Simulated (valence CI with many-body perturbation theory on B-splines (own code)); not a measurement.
**Valence orbitals of Lv¹⁰⁹⁺**

Computed by configuration interaction combined with many-body perturbation theory (CI+MBPT): five valence electrons over a frozen Dirac-Fock core [He], a basis of 9 s, 9 p, 8 d, 6 f, 3 g, 1 h functions for each j, with the one-electron correlation potential Σ1, the two-electron term Σ2, the three-electron term Σ3, Breit, model QED; selected CI, second order for the rest (own B-spline code, finite nucleus).

The last digits are not significant, and no measured levels were compared; by estimate large intervals hold to a few tenths of a per cent, small ones and those within an open d or f shell to about a per cent. Among the levels kept, up to 1400 cm⁻¹ of a level comes from second order outside the variational space, and about a tenth of that is noise between levels of different J, which matters for small intervals. The start configuration was taken from a lighter ion of the sequence.

These are the spectroscopic orbitals of the CI (the correlating ones are not listed), shaped by the core and the other valence electrons. h is the expectation value of the core's Dirac-Fock operator, without the valence repulsion; Σ1 is computed up to l = 3 at one energy for each symmetry, that of its lowest orbital but kept below the first core excitation, so for empty shells it is not the orbital's own correlation shift; Breit and QED include the response of the core.

| Orbital | h (hartree) | Σ1 (cm⁻¹) | Breit (cm⁻¹) | QED (cm⁻¹) | ⟨r⟩ (bohr) |
| --- | --- | --- | --- | --- | --- |
| 2s1/2 | -2243.4 | -2854 | 694813 | 1020316 | 0.03673 |
| 3s1/2 | -928.35 | -802 | 180037 | 278667 | 0.09192 |
| 4s1/2 | -495.99 | -317 | 67333 | 109279 | 0.1747 |
| 5s1/2 | -306.46 | -155 | 32478 | 53201 | 0.2846 |
| 2p1/2 | -2236.6 | -12964 | 1481695 | 294930 | 0.02799 |
| 3p1/2 | -926.9 | -3229 | 351423 | 59293 | 0.08357 |
| 4p1/2 | -495.47 | -1242 | 123277 | 22068 | 0.1666 |
| 5p1/2 | -306.22 | -600 | 58778 | 10545 | 0.2768 |
| 2p3/2 | -1703.7 | -2281 | 218535 | 193032 | 0.04136 |
| 3p3/2 | -768.4 | -619 | 68575 | 51372 | 0.1036 |
| 4p3/2 | -430.34 | -251 | 48124 | 20719 | 0.1937 |
| 5p3/2 | -273.67 | -126 | 24395 | 10340 | 0.3110 |
| 3d3/2 | -767.27 | -230 | 8330 | 5594 | 0.08636 |
| 4d3/2 | -429.87 | -108 | 4727 | 3722 | 0.1767 |
| 5d3/2 | -273.43 | -57.1 | 2087 | 2171 | 0.2944 |
| 3d5/2 | -735.79 | -141 | 2139 | 15276 | 0.09191 |
| 4d5/2 | -416.38 | -64.4 | 1242 | 7518 | 0.1836 |
| 5d5/2 | -266.51 | -34.1 | 645 | 4071 | 0.3028 |
| 4f5/2 | -416.26 | -13.6 | 41.6 | -1366 | 0.1570 |
| 5f5/2 | -266.45 | -8.0 | 35.1 | -611 | 0.2763 |
| 4f7/2 | -410.1 | -11.2 | 12.4 | 1482 | 0.1606 |
| 5f7/2 | -263.27 | -6.5 | 10.6 | 841 | 0.2805 |
| 5g7/2 | -263.26 |  | 0.2 | -487 | 0.2443 |
| 5g9/2 | -261.41 |  | 0.0 | 388 | 0.2470 |

Among the shells of the start configuration 2s2 2p3, Σ1 is largest in size for 2p1/2, where it is 0.0026 % of h.

Lowest root of each symmetry, sizes in configuration state functions:

```csv
J,Parity,Roots,Reference,Variational,Second order,Change by selected CI (cm⁻¹),Change by second order (cm⁻¹)
1/2,even,12,53,39996,76124,-102231,-72
3/2,even,15,74,39999,171395,-105055,-582
5/2,even,12,65,39991,218802,-90224,-660
7/2,even,4,35,39998,150110,-100840,-100
9/2,even,2,16,30814,47578,-100921,-3
1/2,odd,10,47,39998,74940,-79758,-26
3/2,odd,15,73,39980,188351,-114548,-176
5/2,odd,9,61,39993,214011,-75222,-513
7/2,odd,5,38,39974,180909,-101330,-155
9/2,odd,1,16,23526,59151,-63022,-9
```

The run behind this took 2.6 min (wall time) on one thread of AMD EPYC 7R43 (Zen 3). The host was shared with other jobs.
